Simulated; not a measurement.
Input file for CH₆AlBOS (`B[O][AlH][CH2]S`):

```yaml
crystal:
  periodic: [false, false, false]
  atoms:
    - {symbol: B, position_ang: [-0.848525, 2.369778, 0.527986]}
    - {symbol: O, position_ang: [0.089759, 1.489371, 0.176139]}
    - {symbol: Al, position_ang: [1.155794, 0.262245, -0.252243]}
    - {symbol: C, position_ang: [0.489386, -1.574540, -0.325625]}
    - {symbol: S, position_ang: [-1.258114, -1.657769, 0.104738]}
    - {symbol: H, position_ang: [-1.516493, 2.896383, -0.323956]}
    - {symbol: H, position_ang: [-1.007061, 2.633703, 1.691731]}
    - {symbol: H, position_ang: [2.648551, 0.649889, -0.576378]}
    - {symbol: H, position_ang: [0.662260, -1.959413, -1.336359]}
    - {symbol: H, position_ang: [1.090419, -2.182833, 0.358705]}
    - {symbol: H, position_ang: [-1.440576, -2.983915, -0.024236]}
basis:
  gaussian: {orbitals: def2-TZVPP}
correlation: {method: ccsd_t}
```

```sh
$ dft run in.yaml --threads 4 --pin off --events-out ev --progress --plain --max-ram 10444MiB
```

Log, shortened:

```
Functional definition: HF
1531 factors; integrals over basis functions are off by at most 1.2e-3 eV
mean field evaluation 1: about -21234.7870 eV, gradient 4.4e1 eV
mean field evaluation 2: about -21234.9898 eV, gradient 4.4e1 eV
mean field evaluation 4: about -21239.1429 eV, gradient 4.3e0 eV
mean field evaluation 8: about -21239.2240 eV, gradient 3.1e-1 eV
mean field -21239.22447709 eV, -780.5271030696 hartree, gradient 4.5e-6 eV, S^2 0.000000; 0 other end points of the search recorded, 0 dependent functions left out
13 core orbitals not correlated: weight in the atoms' cores, before any rotation towards them, 1.000 or more for the frozen orbitals, at most 0.000 for the correlated occupied ones
reference -21239.22447709 eV, -780.5271030696 hartree; 14, 14 occupied and 234, 234 virtual orbitals, 1531 factors
second order -20.72451271 eV of doubles, -0.00000000 eV of singles
cycle   1  -21.44638902 eV  change   -7.2e-1 eV  update   1.0e-1
cycle   2  -22.00620372 eV  change   -5.6e-1 eV  update   3.2e-2
cycle   3  -22.13237713 eV  change   -1.3e-1 eV  update   1.7e-2
cycle   4  -22.12109264 eV  change    1.1e-2 eV  update   4.5e-3
cycle   5  -22.12032291 eV  change    7.7e-4 eV  update   2.3e-3
cycle   6  -22.12072391 eV  change   -4.0e-4 eV  update   6.6e-4
cycle   7  -22.12045542 eV  change    2.7e-4 eV  update   2.4e-4
cycle   8  -22.12046795 eV  change   -1.3e-5 eV  update   6.7e-5
cycle   9  -22.12049601 eV  change   -2.8e-5 eV  update   2.0e-5
perturbative correction -0.86208043 eV, -0.0316808713 hartree
Total energy: -21262.20705352 eV, -781.3716971754 hartree
```

Run time 120 s (4 threads of an Arm Neoverse V2 on a shared host); peak host memory 5.9 GiB.

Correlation energy per correlated electron: -0.821 eV. T1 diagnostic: 0.0128.
